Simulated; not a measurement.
`ClC[SiH2][GeH3]` + `CC` → `CCCCl` + `[SiH3][GeH3]`  (formal exchange of groups at a C–Si bond)

Gas-phase electronic energies from the program, PBE0-D4/def2-TZVP geometries. CBS: MP2 limit from def2 TZ/QZ plus the TZ coupled-cluster correction, frozen cores. This one scheme is used for every species. For Ge outer-core shells are correlated without core-valence functions, which leaves a few kJ/mol of doubt a bond. Scalar relativity is left out up to krypton. One conformer a species, not always the lowest.

```json
{"species": "`ClC[SiH2][GeH3]`", "MP2/CBS(def2) energy (Eh)": "-2867.13812"}
{"species": "`CC`", "MP2/CBS(def2) energy (Eh)": "-79.67486"}
{"species": "`CCCCl`", "MP2/CBS(def2) energy (Eh)": "-578.07637"}
{"species": "`[SiH3][GeH3]`", "MP2/CBS(def2) energy (Eh)": "-2368.72820"}
```

(1) Work out ΔE.

Largest T1 diagnostic among the species: 0.012.

## Answers

(1) ΔE = (-578.07637) + (-2368.72820) − (-2867.13812) − (-79.67486) = 0.00841 Eh = +22.1 kJ/mol. CCSD(T)/CBS gives +20.1 kJ/mol.

In def2-TZVPP, CCSD(T) changes the Hartree–Fock value by +4.3 kJ/mol (the triples alone add +0.6 kJ/mol) and MP2 changes it by +6.2 kJ/mol.

Wall times of runs on species here (8 to 11 atoms): PBE0-D4/def2-TZVPP single point (4 runs), 0.65 to 4.4 s each; CCSD(T)/def2-TZVPP single point (4 runs), 6 s to 7.6 min each. They ran on 2 to 4 threads of Arm Neoverse V1 (where recorded). Some hosts were shared with other jobs. The program was a development build.
